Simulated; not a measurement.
The sulfur ion S+, 15 electrons, occupied as [Ne] 3s2 3p3.

Method: scalar-relativistic Kohn-Sham, revPBE, spin-polarised, spherical densities, finite nucleus; open shells are filled with parallel spins first; Fermi nuclear charge, rms radius 3.2611 fm; computed with a radial shooting solver on a logarithmic mesh with Libxc functionals.

Energy parts (Ry):
total: -797.61084
kinetic: 800.72484
electron-nucleus: -1889.70039
Hartree: 342.08383
exchange-correlation: -50.71912

Orbitals (lengths in bohr, moments of r in powers of bohr; r(max) is where P^2 peaks; r(90%) holds 90 % of the orbital's charge):
| orbital | occ. | eigenvalue (Ry) | r(max) | <r> | r(90%) |
|---|---|---|---|---|---|
| 1s up | 1 | -177.7241 | 0.06328 | 0.09686 | 0.173 |
| 1s down | 1 | -177.6925 | 0.06328 | 0.09684 | 0.173 |
| 2s up | 1 | -16.41279 | 0.3880 | 0.4786 | 0.750 |
| 2s down | 1 | -16.38418 | 0.3883 | 0.4784 | 0.749 |
| 2p up | 3 | -12.35270 | 0.3257 | 0.4422 | 0.737 |
| 2p down | 3 | -12.31016 | 0.3262 | 0.4421 | 0.736 |
| 3s up | 1 | -2.11861 | 1.397 | 1.631 | 2.44 |
| 3s down | 1 | -1.85822 | 1.390 | 1.646 | 2.49 |
| 3p up | 3 | -1.31571 | 1.549 | 1.871 | 2.88 |
| 3p down | 0 | -1.07028 | 1.555 | 1.942 | 3.04 |

The highest occupied level is 3p up at -17.901 eV. The density falls to 0.001 e/bohr^3 at r = 3.67 bohr.

Run time: the calculation behind this took 0.15 s of wall time on one thread (processor not recorded).
